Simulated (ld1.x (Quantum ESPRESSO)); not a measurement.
**What one change does to a pseudopotential (polonium (Po), TM)**

- Element: polonium
- Generator: ld1.x (Quantum ESPRESSO) 7.5
- Type: norm-conserving Troullier–Martins (Kleinman–Bylander form)
- Functional: PBE
- Relativity: fully relativistic
- Frozen core: [Xe] 4f14
- Valence charge: 16
- Reference configuration: 5d10 6s2 6p3.5 (charge +0.5)
- Partial waves: 6s (bound): rc 1.85 bohr; 6p (bound): rc 2.30 bohr; 5d (bound): rc 1.85 bohr
- Local potential: all-electron potential smoothed inside 1.45 bohr (lloc = -2)
- Core correction: Bessel-smoothed model core inside 1.30 bohr

Open shells are filled in proportion to 2j + 1 (rel_dist='average').

All-electron outer shells of the reference configuration (PBE, scalar-relativistic, ld1.x):

```json
{"shell": "5s", "level (eV)": "-176.03", "outermost node (bohr)": "0.43", "outermost maximum (bohr)": "0.76"}
{"shell": "5p", "level (eV)": "-110.30", "outermost node (bohr)": "0.47", "outermost maximum (bohr)": "0.83"}
{"shell": "5d", "level (eV)": "-37.33", "outermost node (bohr)": "0.50", "outermost maximum (bohr)": "0.99"}
{"shell": "6s", "level (eV)": "-20.81", "outermost node (bohr)": "0.96", "outermost maximum (bohr)": "1.79"}
{"shell": "6p", "level (eV)": "-9.17", "outermost node (bohr)": "1.11", "outermost maximum (bohr)": "2.27"}
```

Change: wave 6s (bound): rc 1.85 bohr becomes 6s (bound): rc 1.22 bohr.

Cutoffs: the cutoffs (Ry, on a coarse ladder) from which the occupation-weighted sum of valence levels, in a spherical-Bessel basis at the reference potential, stays within 10 and 1 mRy of its value at 400 Ry; they do not see the model core or the augmentation charge, which bear on the density cutoff. Errors are all-electron minus pseudo energies relative to the spin-unpolarised reference configuration.

Q: Predict the effect on cutoff, ghosts and configuration errors.

A: Both files keep a bound ghost (s); of the 7 tests that both files solve, the error grows in 2 and shrinks in 4 by more than 15 % and 0.3 meV (median size 9.6 → 3.0 meV); the range in which the s phases agree narrows (upper end 3.5 → 2.0).

| quantity | base | changed |
| --- | --- | --- |
| cutoff, loose | 60 Ry | 180 Ry |
| cutoff, tight | 100 Ry | over 300 Ry |
| loose cutoff by channel (10 mRy a level) | s 25 Ry, p 12 Ry, d 50 Ry | s 160 Ry, p 12 Ry, d 50 Ry |
| bound ghosts | s | s |
| error for 5d10 6s2 6p4, meV [ΔE -3.77 eV] | +1.5 | +1.2 |
| error for 5d10 6s2 6p3, meV [ΔE 5.61 eV] | +1.6 | +1.3 |
| error for 5d10 6s2 6p2, meV [ΔE 22.81 eV] | +15 | +9.1 |
| error for 5d10 6s0 6p6, meV [ΔE 18.87 eV] | -12 | -302 |
| error for 5d10 6s2 6p4.3, meV [ΔE -5.21 eV] | +3.4 | +2.9 |
| error for 5d10 6s1 6p4, meV [ΔE 17.48 eV] | +9.6 | -91 |
| error for 5d10 6s2 6p1, meV [ΔE 48.56 eV] | +26 | +3.0 |
| s: phases at 2.49 bohr within 0.05 rad from the reference energy up to (Ry; the scan ends near 5) | 3.5 | 2.0 |
| p1/2: phases at 2.49 bohr within 0.05 rad from the reference energy up to (Ry; the scan ends near 5) | 1.0 | 1.0 |
| p3/2: phases at 2.49 bohr within 0.05 rad from the reference energy up to (Ry; the scan ends near 5) | 0.2 | 0.2 |
| d3/2: phases at 2.49 bohr within 0.05 rad from the reference energy up to (Ry; the scan ends near 5) | to the end of the scan | to the end of the scan |
| d5/2: phases at 2.49 bohr within 0.05 rad from the reference energy up to (Ry; the scan ends near 5) | to the end of the scan | to the end of the scan |

 A true bound ghost makes a file unfit for plane-wave use even where its test errors are small: the radial tests pick states by their node count and pass the ghost by.

The phases are scanned on a grid, which can step over a narrow ghost, so a range of agreement may be shorter than given.

Of two timed runs behind this, the shorter took 2.2 s of wall time and the longer 2.5 s, on one thread (processor not recorded).
